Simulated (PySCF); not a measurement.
## Calculated NMR data

PySCF 2.14 calculation with shieldings: GIAO PBE0/pcSseg-1, B3LYP/pcJ-1 coupling constants and geometry: PBE0-D3(BJ)/def2-SVP; in vacuum, non-relativistic Hamiltonian, one averaged value for each set of equivalent atoms, single conformer.

Scale: ¹H (σref 31.27), ¹³C (σref 184.41) vs TMS (reference shieldings calculated alike). Multiplet labels drop J under 1 Hz and among equivalent protons, and merge close values. Unscaled 3J(H,H) run several per cent high. Where no couplings were computed, multiplicities follow the n + 1 count of equivalent neighbours, and m marks all less simple cases (inequivalent or close neighbours, rings, F or P nearby). One-bond C–F couplings are unscaled and too large by tens of Hz. Shifts are as computed. Against solution values, carbons near 30 ppm lie about +2 ppm off and those near 130 ppm about +5 ppm. Of 1211 compounds with measured shifts, 218 miss one by over three times the rms of a fit or turn the order of signals round; such compounds aren't used in these exercises. OH and NH positions are gas-phase values without hydrogen bonding to other molecules.

Compound 1 (C$_{6}$H$_{12}$O$_{2}$). ¹H NMR (400 MHz, computed): δ 4.42 (br s, 1H), 2.18 (s, 2H), 2.16 (s, 3H), 1.08 (s, 6H). ¹³C{¹H} NMR (computed): δ 219.9, 68.4, 53.9, 33.7, 30.2. Structure: diacetone alcohol (SMILES CC(=O)CC(C)(C)O).

Compound 2 (C$_{3}$H$_{3}$F$_{3}$). ¹H NMR (400 MHz, computed): δ 2.02 (ddd, J = 16.4, 5.8, 4.9 Hz, 3H). ¹³C{¹H} NMR (computed): δ 161.9 (C, ddd, J = 363.7, 349.7, 46.5 Hz), 131.2 (C, ddd, J = 306.0, 54.8, 20.2 Hz), 13.6 (CH3, dt, J = 22.5, 2.1 Hz). Structure: `InChI=1S/C3H3F3/c1-2(4)3(5)6/h1H3`.

Wall times: PBE0/pcSseg-1 NMR shielding (2 runs, 9 to 20 atoms), 8.4 to 28 s each; B3LYP/pcJ-1 indirect spin-spin coupling (9 atoms), 28 s. They ran on one thread (processor not recorded). This isn't a like-for-like benchmark.
